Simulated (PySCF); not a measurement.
## Ionisation energy of At(77+) by level of theory

At(77+) [He] 2s2 2p4 (3P) → At(78+) [He] 2s2 2p3 (4S), as a difference of total energies. Calculation: PySCF 2.14, in an uncontracted even-tempered set (18 s from 59 bohr⁻², ratio 2.2; 13 p from 76 bohr⁻², ratio 2.2; 5 d from 290 bohr⁻², ratio 2.4; 5 f from 440 bohr⁻², ratio 2.4; 4 g from 660 bohr⁻², ratio 2.4); the spin-free X2C one-electron Hamiltonian (Gaussian nucleus). Correlated levels: nothing frozen; virtual orbitals above 40 to 60 times the deepest correlated orbital energy dropped. The calculations carry no spin-orbit coupling.

```json
{"method": "UHF", "ionisation energy (eV)": "22810.6"}
{"method": "LDA", "ionisation energy (eV)": "22799.7"}
{"method": "PBE", "ionisation energy (eV)": "22814.3"}
{"method": "r2SCAN", "ionisation energy (eV)": "22818.1"}
{"method": "TPSS", "ionisation energy (eV)": "22819.8"}
{"method": "MP2 (all electrons)", "ionisation energy (eV)": "22812.5"}
{"method": "SCS-MP2 (all electrons)", "ionisation energy (eV)": "22812.6"}
```

Task: Estimate what PBE0 gives.

Result: 22813.8 eV, closest to PBE among the rows shown.

Task: Estimate what BLYP gives.

Result: 22816.3 eV, closest to r2SCAN among the rows shown.

Spin-orbit coupling is strong in these open shells (close to jj coupling). The scalar numbers leave it out and a first-order estimate fails, so it can dominate the gap to the real levels.

For this ion Breit and QED terms and the two-electron picture change, all absent here, outweigh the differences among the correlated methods.

For comparison: 22030 ± 120 eV (theoretical estimate listed by NIST; NIST Atomic Spectra Database, ionization energies).
